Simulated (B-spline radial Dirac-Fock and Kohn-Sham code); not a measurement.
# Am⁴⁺: M4-N67N67 lines in intermediate coupling

System: the Am⁴⁺ ion, [Rn] 5f5.

Method: relaxed Dirac-Fock hole states (ΔSCF) with Breit and QED corrections and a finite nucleus. Computed with an atomic code on a B-spline grid. The two-hole levels come from diagonalising the Coulomb interaction among the jj configurations; intensities are independent-particle Coulomb rates. Kinetic energies are from the vacuum level. No correlation. Open outer shells are spectators and are not coupled to the holes.

| kinetic energy (eV) | J | leading jj holes (weight) | leading LS term (weight) |
| --- | --- | --- | --- |
| 3063.4 | 0 | N6N6 (0.94) | ¹S0 (0.68) |
| 3076.1 | 2 | N6N6 (0.94) | ¹D2 (0.47) |
| 3081.5 | 4 | N6N6 (0.99) | ³H4 (0.67) |
| 3084.6 | 1 | N6N7 (1.00) | ³P1 (1.00) |
| 3086.3 | 6 | N6N7 (0.97) | ¹I6 (0.95) |
| 3088.1 | 2 | N6N7 (0.90) | ³P2 (0.57) |
| 3091.8 | 0 | N7N7 (0.94) | ³P0 (0.68) |
| 3093.3 | 3 | N6N7 (1.00) | ³F3 (1.00) |
| 3093.7 | 4 | N6N7 (0.99) | ³F4 (0.36) |
| 3095.6 | 5 | N6N7 (1.00) | ³H5 (1.00) |
| 3100.9 | 2 | N7N7 (0.96) | ¹D2 (0.52) |
| 3106.5 | 4 | N7N7 (1.00) | ³F4 (0.60) |
| 3108.1 | 6 | N7N7 (0.97) | ³H6 (0.95) |

The intensity is shared as follows: 3086.3 eV 50.9 %, 3081.5 eV 20.5 %, 3095.6 eV 11.1 %, 3093.7 eV 7.4 %, 3076.1 eV 4.4 %, 3093.3 eV 2.6 %, 3088.1 eV 1.0 %, 3063.4 eV 0.8 %, 3084.6 eV 0.5 %, 3100.9 eV 0.3 %, 3108.1 eV 0.3 %, 3106.5 eV 0.2 %, 3091.8 eV 0.0 %.

The strongest line, by its leading LS label ¹I6, lies at 3086.3 eV. The mean weight of the leading component is 0.97 in jj and 0.73 in LS coupling, so jj labels describe these levels better.
